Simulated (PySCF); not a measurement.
The 4-electron isoelectronic series, non-relativistic

All values are computed (PySCF 2.14, energy differences of UHF-based or UKS calculations, no spin-orbit coupling). Each ion has its own even-tempered basis scaled to its charge (18s9p6d6f5g for the first); frozen: nothing. Ionisation energies in eV, correlation energies of the ion in mhartree.

```
  ion  configuration      UHF      LDA      PBE     PBE0   r2SCAN  MP2 (all electrons)  E_corr MP2  NIST (with spin-orbit, Breit and QED)
  C²⁺  [He] 2s2 (1S)   45.778   46.948   47.106   47.041   46.625               47.117       -95.7                                 47.888
Ti¹⁸⁺  [He] 2s2 (1S)   1330.5   1330.5   1333.4   1333.0   1330.7               1334.7      -204.2                       1346.3 ± 0.5 (s)
Ni²⁴⁺  [He] 2s2 (1S)   2261.4   2260.7   2264.8   2264.3   2261.2               2266.6      -241.2                       2295.6 ± 2.1 (s)
Se³⁰⁺  [He] 2s2 (1S)   3437.2   3435.7   3441.1   3440.5   3436.6               3443.4      -277.6                           3507 ± 3 (s)
Mo³⁸⁺  [He] 2s2 (1S)   5385.9   5383.4   5390.5   5389.7   5384.8               5393.4      -326.0                           5548 ± 5 (s)
Cd⁴⁴⁺  [He] 2s2 (1S)   7133.2   7129.8   7138.2   7137.3   7131.7               7141.6      -362.2                           7414 ± 7 (s)
Ba⁵²⁺  [He] 2s2 (1S)   9843.8   9839.3   9849.5   9848.5   9841.8               9853.5      -410.4                          10376 ± 4 (t)
Gd⁶⁰⁺  [He] 2s2 (1S)  12989.8  12984.1  12996.2  12995.0  12987.3              13000.9      -458.4                         13943 ± 10 (t)
Hf⁶⁸⁺  [He] 2s2 (1S)  16571.2  16564.4  16578.2  16576.8  16568.2              16583.6      -506.4                         18180 ± 50 (t)
Hg⁷⁶⁺  [He] 2s2 (1S)  20588.0  20579.9  20595.7  20594.1  20584.5              20601.6      -554.4                        23170 ± 110 (t)
Ra⁸⁴⁺  [He] 2s2 (1S)  25040.1  25030.9  25048.5  25046.7  25036.1              25055.1      -602.3                        29050 ± 200 (t)
Cm⁹²⁺  [He] 2s2 (1S)  29927.7  29917.2  29936.7  29934.8  29923.1              29943.9      -650.2                        36000 ± 400 (t)
```

Task: Interpolate the row of Si¹⁰⁺.

Result: configuration [He] 2s2 (1S); UHF 470.31; LDA 471.13; PBE 472.52; PBE0 472.30; r2SCAN 470.90; MP2 (all electrons) 473.13; E_corr MP2 -153.7; NIST (with spin-orbit, Breit and QED) 476.27 (s).

Each ion has its own basis, which adds noise of up to about 0.1 % along the series.

NIST values marked (s) are semi-empirical, (t) theoretical. Open shells are high-spin determinants of the terms that Hund's rules give.

MP2 underrates the 2s², 2p² near-degeneracy of four-electron ions.

All relativistic terms are absent from the calculated values; where these lie close to NIST, scalar and spin-orbit shifts of opposite sign can cancel.
